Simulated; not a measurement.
Po11+, configuration [Xe] 4f13 5d6 (not the ground configuration).

Calculated with a radial shooting solver on a logarithmic mesh with Libxc functionals: scalar-relativistic Kohn-Sham, r2SCAN, spin-polarised, spherical densities, finite nucleus; open shells are filled with parallel spins first (spin-orbit coupling, left out, can overturn this in heavy ions); meta-GGA in the generalised Kohn-Sham scheme; Fermi nuclear charge, rms radius 5.5628 fm.

Energy parts (eV):
| part | energy |
|---|---|
| total | -602641.80 |
| kinetic | 685697.90 |
| electron-nucleus | -1493142.58 |
| Hartree | 215568.02 |
| exchange-correlation | -10765.15 |

Orbitals (lengths in bohr, moments of r in powers of bohr):
| orbital | occ. | eigenvalue (eV) | <r^4> |
|---|---|---|---|
| 1s up | 1 | -93531.10 | 3.139e-07 |
| 1s down | 1 | -93531.11 | 3.139e-07 |
| 2s up | 1 | -17084.72 | 0.00004481 |
| 2s down | 1 | -17083.68 | 0.00004481 |
| 2p up | 3 | -14605.49 | 0.00003782 |
| 2p down | 3 | -14604.64 | 0.00003782 |
| 3s up | 1 | -4318.124 | 0.001595 |
| 3s down | 1 | -4316.666 | 0.001594 |
| 3p up | 3 | -3609.401 | 0.001803 |
| 3p down | 3 | -3607.829 | 0.001801 |
| 3d up | 5 | -2906.242 | 0.001388 |
| 3d down | 5 | -2904.604 | 0.001386 |
| 4s up | 1 | -1167.631 | 0.03369 |
| 4s down | 1 | -1164.920 | 0.03375 |
| 4p up | 3 | -933.3086 | 0.04510 |
| 4p down | 3 | -930.8103 | 0.04513 |
| 4d up | 5 | -667.8312 | 0.05880 |
| 4d down | 5 | -665.1890 | 0.05872 |
| 4f up | 7 | -377.6107 | 0.08062 |
| 4f down | 6 | -374.6406 | 0.07984 |
| 5s up | 1 | -362.0043 | 0.6660 |
| 5s down | 1 | -356.8885 | 0.6581 |
| 5p up | 3 | -291.3712 | 1.022 |
| 5p down | 3 | -285.6650 | 1.016 |
| 5d up | 5 | -207.6612 | 1.906 |
| 5d down | 1 | -201.6111 | 1.937 |

The highest occupied level is 5d down at -201.61 eV. The spin density at the nucleus is -43.39 e/bohr^3 (1s -0.41, 2s -15.10, 3s -17.90, 4s 34.86, 5s -44.83). The electron density at the nucleus is 3.486e+06 e/bohr^3 (large components only). The density falls to 0.001 e/bohr^3 at r = 2.27 bohr.

Timing: the run behind this took 0.34 s of wall time on one thread (processor not recorded).
